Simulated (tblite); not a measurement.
A tight-binding relaxation on `CC/C(=N\[SiH2]N)C(F)(F)F`.

Computed with GFN2-xTB geometry optimisation, gas phase (tblite 0.8.0). Start geometry: from a force field or distance geometry. The command runs a driver script over a list of jobs; the input below is this job's line of settings and its coordinates in Å.

Command:
```bash
OMP_NUM_THREADS=1 python probes_run.py task.json out
```

Input:
```
{"job": {"kind": "relax", "xc": "GFN2-xTB", "basis": "xTB"}, "charge": 0, "multiplicity": 1}
C     -2.186900    -0.916000    -0.298700
C     -1.064200    -0.417200     0.540900
C     -0.291300     0.713800    -0.037700
N      0.964800     0.635400    -0.310100
Si     1.802200    -0.874800     0.059900
N      3.551900    -0.538100    -0.094400
C     -0.930500     2.031800    -0.377600
F      0.016800     2.909400    -0.907600
F     -1.273300     2.590600     0.845500
F     -2.047500     1.939000    -1.148400
H     -2.810300    -1.579400     0.379400
H     -1.826100    -1.633600    -1.081400
H     -2.871100    -0.150500    -0.680700
H     -1.475800    -0.025500     1.517900
H     -0.371700    -1.243800     0.859100
H      1.592000    -1.328300     1.443200
H      1.537200    -1.947300    -0.927200
H      3.645100     0.353500    -0.624100
H      4.028700    -0.509900     0.834400
```

Give the output.

```
step      E/eV     max force
  0    -950.25692    3.178
  1    -950.66817    3.037
  2    -950.82697    1.089
  3    -950.90222    0.519
  4    -950.95149    0.395
  5    -950.96682    0.299
  6    -950.99634    0.408
  7    -951.01838    0.447
  8    -951.03901    0.335
  9    -951.05508    0.348
... (147 lines left out)
157    -951.31670    0.027
158    -951.31688    0.030
159    -951.31703    0.025
160    -951.31714    0.022
161    -951.31721    0.016
162    -951.31721    0.043
163    -951.31729    0.016
164    -951.31732    0.012
165    -951.31736    0.011
166    -951.31738    0.008
```

«max force» is the largest atomic force in eV/Å.

From which step on does the largest force stay under 0.1 eV/Å, and how much energy is left to gain from there?

From step 55 (0.047 eV/Å), 33.5 meV above the end.

In short: energy lowered by 24.5 kcal/mol over 166 steps; largest atomic force 0.008 eV/Å at the end.

Give the final coordinates.

0.538 Å rms from the input after alignment:
```
atom  x, y, z in Å
C1    -1.9696   -1.1267   -0.1575
C2    -1.2948   -0.1442    0.8032
C3    -0.3175    0.7059    0.0448
N4     0.8360    0.4242   -0.3209
Si5    1.8136   -0.9974   -0.1886
N6     3.3143   -0.3203    0.2918
C7    -0.8608    2.0807   -0.3453
F8    -0.0125    2.8023   -1.0758
F9    -1.1634    2.8145    0.7426
F10   -2.0009    1.9819   -1.0553
H11   -2.6294   -1.7901    0.3954
H12   -1.2169   -1.7239   -0.6671
H13   -2.5558   -0.5925   -0.9009
H14   -2.0456    0.4822    1.2870
H15   -0.7435   -0.6995    1.5632
H16    1.4674   -1.9826    0.8382
H17    1.6832   -1.5809   -1.5299
H18    3.5605    0.5885   -0.0674
H19    4.1258   -0.9128    0.3349
```

Estimate the wall time. Hardware: an Arm Neoverse N1 with one thread, no GPU, shared host with 64 logical CPUs at a one-minute load of 56.

About 2.5 s.
Labels such as C1 count atoms from 1, the log's own numbers from 0.
